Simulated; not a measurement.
The gradient vanishes at this geometry of SiH(SiH3)3 (point group Cs).

```xyz
14

Si    -0.0650     0.0000     0.6482
H     -0.1944     0.0000     2.1352
Si     2.2177     0.0000     0.0798
H      3.0589     0.0000     1.3063
H      2.5558    -1.2047    -0.7258
H      2.5558     1.2047    -0.7258
Si    -1.0988     1.9230    -0.1943
H     -0.9763     1.9412    -1.6772
H     -2.5428     1.9537     0.1636
H     -0.4465     3.1451     0.3489
Si    -1.0988    -1.9230    -0.1943
H     -0.9763    -1.9412    -1.6772
H     -0.4465    -3.1451     0.3489
H     -2.5428    -1.9537     0.1636
```
Charge 0, spin multiplicity 1.

Question: Is this stationary point a minimum or a saddle point for PBE0/def2-TZVP, restricted? Give the evidence from the Hessian.

Answer: First-order saddle, 87i cm⁻¹. Modes (cm⁻¹): 87i, 84, 84, 94, 102, 109 (the lowest ones). The lowest imaginary mode moves mainly H4, H5, H6. Stepping along it and relaxing lowers the energy by 0.81 kcal/mol: the bonds are kept, in a shape that is tetrahedral (that point against this one: another conformation, H–Si–Si–Si torsions 58/59° against 1/59°), and the point group is then C3v (minimum).
